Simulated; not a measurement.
A set of 12 reactions (redistribution), with CCSD(T)/CBS values in kJ/mol:

```
                                                                              reaction     ΔE
       `[Cl][AlH][GeH3]` + `[CH3][AlH][S]C` → `[CH3][AlH][S][GeH3]` + `[CH3][AlH][Cl]`  -89.3
                         `C[SiH2]P` + `F[SiH2][SiH2]S` → `F[SiH2]P` + `C[SiH2][SiH2]S`   -7.6
                                 `C=C(F)BO` + `O[SiH2]OBF` → `OBOBF` + `C=C(F)[SiH2]O`   28.8
             `C[CH2][GaH][SeH]` + `O[SiH](O)CCl` → `Cl[CH2][GaH][SeH]` + `CC[SiH](O)O`    2.9
                       `CBC(C)=S` + `BS[SiH2][SiH2]C` → `BS[SiH2]BC` + `C[SiH2]C(C)=S`   48.5
                                   `CBC(C)=O` + `COB[SiH3]` → `CBBOC` + `CC(=O)[SiH3]`   33.1
`[OH][AlH][SiH2]O` + `O[SiH]([SiH3])CCl` → `O[SiH2][Al]([OH])[OH]` + `[SiH3][SiH2]CCl`  -59.0
           `[F][Al]([Cl])[SeH]` + `B[SiH](C)Cl` → `C[SiH](Cl)[Al]([F])[Cl]` + `B[SeH]`   -2.5
                                           `COBBr` + `CB(Cl)Br` → `COB(Br)Br` + `CBCl`   10.8
                   `CB(Cl)N=C=O` + `[BH2][GaH][CH3]` → `BB(C)Cl` + `[CH3][GaH][N]=C=O`    3.5
                         `NBCCN` + `[GeH3][S][GeH3]` → `NB[S][GeH3]` + `NC[CH2][GeH3]`   -3.7
            `[AlH2][SiH2][SiH2]Cl` + `CC[Si]Cl` → `C[SiH](Cl)[SiH2][AlH2]` + `C[Si]Cl`  -62.4
```

Program: an electronic-structure code. Geometries: PBE0-D4/def2-TZVP. ΔE: electronic, gas phase. CBS: MP2 limit from def2 TZ/QZ plus the TZ coupled-cluster correction, frozen cores. Functionals use def2-TZVPP. B3LYP here is the variant with VWN-RPA as its local correlation; programs differ in this. For Br, Ga, Ge, Se outer-core shells are correlated without core-valence functions, which leaves a few kJ/mol of doubt a bond. Scalar relativity is left out up to krypton. Each species was taken in one conformer, which may not be the lowest. Close contacts that the SMILES don't draw, and that count in the energies: S···B 2.24 Å in `CBC(C)=S`; Cl···Al 2.53 Å in `[AlH2][SiH2][SiH2]Cl`; Al···Cl 2.52 Å in `C[SiH](Cl)[SiH2][AlH2]`.

Give the mean, mean absolute and largest difference (level minus CCSD(T)/CBS, kJ/mol) for: PBE-D4, PBE0-D4, B3LYP-D4, B2PLYP, PBE, r2SCAN, PBE0, B3LYP, SCS-MP2/def2-TZVPP, CCSD(T)/def2-TZVPP, HF/def2-QZVPP, MP2/def2-QZVPP, MP2/CBS(def2), CCSD/CBS(def2). (Best estimate.)

Computed: 
| level | mean | mean absolute | largest |
| --- | --- | --- | --- |
| PBE-D4 | 2.3 | 6.1 | 21.3 |
| PBE0-D4 | 1.6 | 4.0 | 16.0 |
| B3LYP-D4 | 0.7 | 2.2 | 4.6 |
| B2PLYP | 0.4 | 1.6 | 4.2 |
| PBE | 2.6 | 6.5 | 21.5 |
| r2SCAN | 1.5 | 3.0 | 15.6 |
| PBE0 | 1.9 | 4.1 | 16.0 |
| B3LYP | 1.2 | 2.8 | 6.1 |
| SCS-MP2/def2-TZVPP | -0.9 | 2.1 | -6.6 |
| CCSD(T)/def2-TZVPP | -0.1 | 1.1 | -2.7 |
| HF/def2-QZVPP | 0.0 | 7.4 | -16.5 |
| MP2/def2-QZVPP | -1.0 | 2.1 | -9.8 |
| MP2/CBS(def2) | -0.9 | 2.2 | -9.2 |
| CCSD/CBS(def2) | -0.2 | 1.3 | -4.5 |

The largest T1 diagnostic in the set is 0.018, for `CBC(C)=S` (customary mark 0.02).

CCSD(T)/CBS is a level of theory with its own doubt, and the functionals carry their triple-zeta basis error, so these figures describe this set and don't rank the functionals.

Wall-clock times of runs on species here (5 to 14 atoms): PBE-D4/def2-TZVPP single point (48 runs), 1.1 to 5.5 s each on 2 to 4 threads; PBE0-D4/def2-TZVPP single point (48 runs), 1.2 to 6.5 s each on 2 to 4 threads; CCSD(T)/def2-QZVPP single point (3 runs), 14 s to 3.2 min each on 2 threads, plus one NVIDIA H100 GPU for 2 of the runs; MP2/def2-QZVPP single point (45 runs), 9 to 50 s each on 2 to 4 threads; CCSD(T)/def2-TZVPP single point (48 runs), 3.6 s to 6.7 min each on 2 to 4 threads, plus one NVIDIA H100 GPU for 2 of the runs; PBE0-D4/def2-TZVP vibrational analysis (34 runs), 31 s to 4.1 min each on 2 to 4 threads. They ran on various AMD EPYC, Arm Neoverse and Intel Xeon processors (where recorded). Some hosts and some GPUs were shared, so the times are rough. The program was a development build.
